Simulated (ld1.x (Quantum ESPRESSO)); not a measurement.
tungsten (W): excitation energies, all-electron against PAW

- Element: W
- Generator: ld1.x (Quantum ESPRESSO) 7.5
- Type: PAW
- Functional: LDA (PZ)
- Relativity: scalar-relativistic
- Frozen core: [Kr] 4d10 4f14
- Valence charge: 14
- Reference configuration: 5s2 5p6 5d3 6s0 6p0 (charge +3)
- Partial waves: 5s (bound): rcut 1.35, rcutus 1.70 bohr; 6s (bound, empty): rcut 1.35, rcutus 1.70 bohr; 5p (bound): rcut 2.00, rcutus 2.40 bohr; 6p (bound, empty): rcut 2.00, rcutus 2.40 bohr; 5d (bound): rcut 1.35, rcutus 1.65 bohr; 5d channel at -0.5 Ry: rcut 1.35, rcutus 1.65 bohr; 5f channel at -0.15 Ry: rcut 2.25, rcutus 2.50 bohr; 5f channel at 2.6 Ry: rcut 2.25, rcutus 2.50 bohr
- Local potential: all-electron potential smoothed inside 1.50 bohr (lloc = -1)
- Core correction: Bessel-smoothed model core inside 0.80 bohr
- Augmentation charge: PSQ, inside the norm-conserving radii

Energies are relative to the spin-unpolarised reference configuration 5s2 5p6 5d3 6s0 6p0; without spin polarisation the order of configurations can differ from experiment. Not all tests gave a result: test run stopped at test 7 of 9 (negative rho). The frozen-core shift is the all-electron ΔE with the core orbitals held at their reference shape minus the fully relaxed ΔE.

Its overlap operator is not positive definite in a basis up to 400 Ry (lowest eigenvalue s -0.08), so the file is unfit for use: the generalised eigenproblem breaks down once the basis is large enough, and its test numbers describe a broken file.

| valence configuration | charge | ΔE all-electron (eV) | error AE − PS (meV) | frozen-core shift (meV) |
| --- | --- | --- | --- | --- |
| 5s2 5p6 5d4 6s2 6p0 | 0 | -50.865 | +0.3 | +7.2 |
| 5s2 5p6 5d4 6s1 6p0 | +1 | -41.731 | -4.2 | +9.5 |
| 5s2 5p6 5d4 6s0 6p0 | +2 | -25.705 | -7.7 | +11 |
| 5s2 5p6 5d4 6s1.5 6p0 | +0.5 | -47.121 | -2.1 | +8.6 |
| 5s2 5p5 5d4 6s2 6p0 | +1 | -1.702 | -60 | +59 |
| 5s1 5p6 5d4 6s2 6p0 | +1 | 34.832 | -147 | +132 |

Levels in the configuration 5s2 5p5 5d4 6s2 6p0:

```
level  all-electron (eV)  pseudo (eV)
   5s            -91.866      -92.011
   5p            -55.420      -55.505
   5d            -14.826      -14.847
   6s            -13.724      -13.731
```

The ghost test of this file was not conclusive.

Run time: the calculation behind this took 3.2 s on one thread (processor not recorded).
